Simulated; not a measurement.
Results of a calculation; reference values are marked as such.
All-electron atom: Ts I in [Rn] 5f14 6d10 7s2 7p5 (a chosen configuration; the ground configuration is not known). Code: a radial shooting solver on a logarithmic mesh with Libxc functionals. Model: scalar-relativistic Kohn-Sham, SCAN, spin-unpolarised, spherical densities, finite nucleus; meta-GGA in the generalised Kohn-Sham scheme; Fermi nuclear charge, rms radius 6.13 fm (estimated from 0.836 A^(1/3) + 0.57 fm).

Unscreened Slater integrals over Kohn-Sham orbitals (cm^-1).

F0(7p,7p): 69608
F2(7p,7p): 37636
F0(7p,7s): 81027
G1(7p,7s): 38134
F0(7p,6d): 85704
F2(7p,6d): 28615
G1(7p,6d): 11081
G3(7p,6d): 9235.1
F0(7p,6p): 88122
F2(7p,6p): 21290
G0(7p,6p): 3057.0
G2(7p,6p): 4333.9
F0(7s,7s): 104990
F0(7s,6d): 118820
G2(7s,6d): 38494
F0(7s,6p): 125890
G1(7s,6p): 16098
F0(6d,6d): 146710
F2(6d,6d): 79274
F4(6d,6d): 53908
F0(6d,6p): 163960
F2(6d,6p): 83768
G1(6d,6p): 96116
G3(6d,6p): 61226
F0(6p,6p): 191980
F2(6p,6p): 105850

Derived for the open shells (J is the average intra-shell exchange parameter used in DFT+U). 7p: J = F2/5 = 7527 cm^-1.

The calculation behind this took 0.36 s on one thread (processor not recorded).
